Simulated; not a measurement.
Species: the chromium ion Cr4+. Configuration: [Ar] 3d2 (the NIST ground configuration). Calculated with a radial shooting solver on a logarithmic mesh with Libxc functionals: scalar-relativistic Kohn-Sham, r2SCAN, spin-unpolarised, spherical densities, finite nucleus; meta-GGA in the generalised Kohn-Sham scheme; Fermi nuclear charge, rms radius 3.6452 fm.

Unscreened Slater integrals over Kohn-Sham orbitals (eV). Empty in this configuration: 4s.

integral     value
F0(3d,3d)   24.406
F2(3d,3d)   11.723
F4(3d,3d)   7.3851
F0(3d,3p)   25.440
F2(3d,3p)   12.366
G1(3d,3p)   15.265
G3(3d,3p)   9.3832
F0(3d,3s)   25.984
G2(3d,3s)   11.755
F0(3d,2p)   33.163
F2(3d,2p)   6.4439
G1(3d,2p)   4.7325
G3(3d,2p)   2.6826
F0(3d,4s)   13.471
G2(3d,4s)   1.6156
F0(3p,3p)   26.750
F2(3p,3p)   13.526
F0(3p,3s)   27.330
G1(3p,3s)   18.229
F0(3p,2p)   36.165
F2(3p,2p)   7.2133
G0(3p,2p)   2.8308
G2(3p,2p)   2.9505
F0(3p,4s)   13.668
G1(3p,4s)   1.1407
F0(3s,3s)   27.965
F0(3s,2p)   37.076
G1(3s,2p)   3.0593
F0(3s,4s)   13.747
G0(3s,4s)  0.82644
F0(2p,2p)   95.790
F2(2p,2p)   45.041
F0(2p,4s)   15.114
G1(2p,4s)  0.47803
F0(4s,4s)   10.854

Derived for the open shells (J is the average intra-shell exchange parameter used in DFT+U). 3d: Racah B = F2/49 - 5 F4/441 = 0.1555 eV, C = 35 F4/441 = 0.5861 eV, C/B = 3.77, F4/F2 = 0.630, J = (F2 + F4)/14 = 1.365 eV.

The run behind this took 0.11 s of wall time on one thread (processor not recorded).
